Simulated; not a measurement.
Reactions of CH$_{8}$AlClSi$_{2}$, SMILES `[SiH3][CH2][AlH][SiH2]Cl`.

Calculated with an electronic-structure code (gas phase, PBE0-D4/def2-TZVP geometries, no zero-point term in ΔE). CCSD(T)/CBS is the MP2 limit (def2-TZVPP, def2-QZVPP) plus CCSD(T) − MP2 in def2-TZVPP, frozen cores. This one scheme is used for every species. For Ga outer-core shells are correlated without core-valence functions, which leaves a few kJ/mol of doubt a bond. Scalar relativity is left out up to krypton. Each species was taken in one conformer, which may not be the lowest. Close contacts that the SMILES don't draw, and that count in the energies: Cl···Al 2.50 Å in `[SiH3][CH2][AlH][SiH2]Cl`; Al···Cl 2.52 Å in `C[SiH](Cl)[SiH2][AlH2]`.

Question: Order these by ΔE at CCSD(T)/CBS, lowest first. (Estimate.)
A. `[SiH3][CH2][AlH][SiH2]Cl` + `C[O][Ga]([OH])[SH]` → `C[O][Ga]([SH])[O][SiH3]` + `[CH3][AlH][SiH2]Cl`
B. `[SiH3][CH2][AlH][SiH2]Cl` + `[OH][Al]([SH])[Cl]` → `[SiH3][O][Al]([SH])[Cl]` + `[CH3][AlH][SiH2]Cl`
C. `[SiH3][CH2][AlH][SiH2]Cl` + `CO[SiH2]N` → `CO[SiH2]N[SiH2]Cl` + `[AlH2][CH2][SiH3]`
D. `[SiH3][CH2][AlH][SiH2]Cl` + `C[SiH](N)S` → `[NH2][AlH][CH2][SiH3]` + `C[SiH](S)[SiH2]Cl`
E. `[SiH3][CH2][AlH][SiH2]Cl` + H₂ → `[CH3][AlH][SiH2]Cl` + SiH₄
F. `[SiH3][CH2][AlH][SiH2]Cl` → `C[SiH](Cl)[SiH2][AlH2]`
G. `[SiH3][CH2][AlH][SiH2]Cl` + `C=C` → `C=[CH][AlH][SiH2]Cl` + `C[SiH3]`

Answer: B (-98.6 kJ/mol), A (-90.5 kJ/mol), C (-71.8 kJ/mol), D (-46.5 kJ/mol), F (-32.5 kJ/mol), E (-11.4 kJ/mol), G (+0.6 kJ/mol).

Largest T1 diagnostic: 0.014, for `C[O][Ga]([OH])[SH]`.

Wall-clock times of runs on species here (2 to 14 atoms): PBE0-D4/def2-TZVPP single point (18 runs), 0.05 to 9.6 s each on 2 to 4 threads, plus one NVIDIA H100 GPU for 2 of the runs; PBE0-D4/def2-TZVP vibrational analysis (9 runs), 0.15 s to 5.8 min each on 2 to 4 threads. They ran on various AMD EPYC, Arm Neoverse and Intel Xeon processors (where recorded). Some hosts and some GPUs were shared with other jobs. The program was a development build.
